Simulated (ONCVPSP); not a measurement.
PBE ONCV dataset for silicon (Si), scalar-relativistic all-electron reference.

- Element: silicon
- Generator: ONCVPSP 4.0.1
- Type: optimised norm-conserving Vanderbilt (ONCV)
- Functional: PBE
- Relativity: scalar-relativistic
- Frozen core: [Ne]
- Valence charge: 4
- Reference configuration: 3s1 (charge +3)
- Partial waves: 3s: rc 1.15 bohr, ncon 5, nbas 8, qcut 6.2 1/bohr, 1 projector; p scattering state at 0.02 Ha: rc 1.05 bohr, ncon 3, nbas 6, qcut 7.7 1/bohr, 2 projectors, debl 3.9 Ha
- Local potential: polynomial inside 0.75 bohr (lpopt 5, dvloc0 -1 Ha)
- Core correction: none

All-electron outer shells of the reference configuration (PBE, scalar-relativistic, ld1.x):

```
shell  level (eV)  outermost node (bohr)  outermost maximum (bohr)
   2p     -132.02                      –                      0.39
   3s      -39.49                   0.71                      1.63
```

**Question.** Does this generation succeed?

**Answer.** No. ONCVPSP 4.0.1 stopped with "optimize: ERROR ps0norm > uunorm, code will stop": the continuity conditions at rc already need more norm inside rc than the all-electron wave has, so norm conservation cannot be met. It happened in the s channel.

Time and hardware: the ONCVPSP run behind this lasted 0.24 s of wall time on one thread (processor not recorded).
